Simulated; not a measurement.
B3LYP has the VWN-RPA correlation part, as in Gaussian. 

Z-matrix (Å, degrees):
```
Si
O 1 1.6842
Si 2 1.6732 1 117.54
O 3 1.6769 2 105.60 1 -55.75
O 3 1.6770 2 105.56 1 55.61
Si 5 1.6770 3 116.89 2 -55.61
O 6 1.6732 5 105.56 3 55.61
O 6 1.6769 7 105.60 1 55.75
Si 4 1.6772 3 116.86 2 55.58
O 9 1.6722 4 105.56 3 -55.54
H 6 1.4646 7 113.32 1 -179.91
H 3 1.4646 2 113.32 1 179.91
H 9 1.4647 10 113.42 1 180.00
C 1 1.8476 2 114.28 3 179.14
H 14 1.1058 1 105.47 2 60.43
C 14 1.5379 15 108.82 1 118.52
H 16 1.1010 14 111.72 15 -57.70
H 16 1.1021 17 107.74 14 122.11
H 16 1.1024 17 108.01 18 116.01
C 14 1.5379 15 108.82 16 122.97
H 20 1.1010 14 111.72 15 57.71
H 20 1.1021 21 107.74 14 -122.11
H 20 1.1024 21 108.01 22 -116.02
```
Charge 0, multiplicity 1.

What is the computed HOMO–LUMO gap, dipole moment, total energy, HOMO and LUMO (B3LYP-D3(BJ)/def2-SVP)?


The HOMO–LUMO gap comes out as 9.29 eV and the dipole moment is 1.22 D. The total energy comes out as -1729.5493 Ha, the HOMO is -8.44 eV and the LUMO is 0.85 eV.
